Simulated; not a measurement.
**Question.** Name a neutral molecule of C, O and H with LUMO energy (PBE0/def2-TZVPP) between 0.40 and 0.70 eV and HOMO–LUMO gap (PBE/def2-TZVPP) between 5.30 and 5.60 eV (PBE0-D4/def2-TZVP geometry).

**Answer.** `CCC(C)(C)OC(C)=O` (0.48 eV, 5.33 eV); `C#CO` (0.41 eV, 5.43 eV); `C#CCOC` (0.52 eV, 5.54 eV); `COC(C)=O` (0.40 eV, 5.52 eV); `CCC(=O)OC` (0.44 eV, 5.56 eV); `CCCC(=O)OC` (0.45 eV, 5.56 eV). Other molecules can fit too; these were computed, each in one conformer that needn't be the lowest.

Wall-clock times of runs on species here: PBE0-D4/def2-TZVP vibrational analysis (4 runs), 10 s to 2.2 min each. They ran on 2 to 4 threads of Arm Neoverse V1 or Arm Neoverse V2 (where recorded), plus one NVIDIA H100 GPU for one of the runs. Some shared hosts and GPUs; development build.
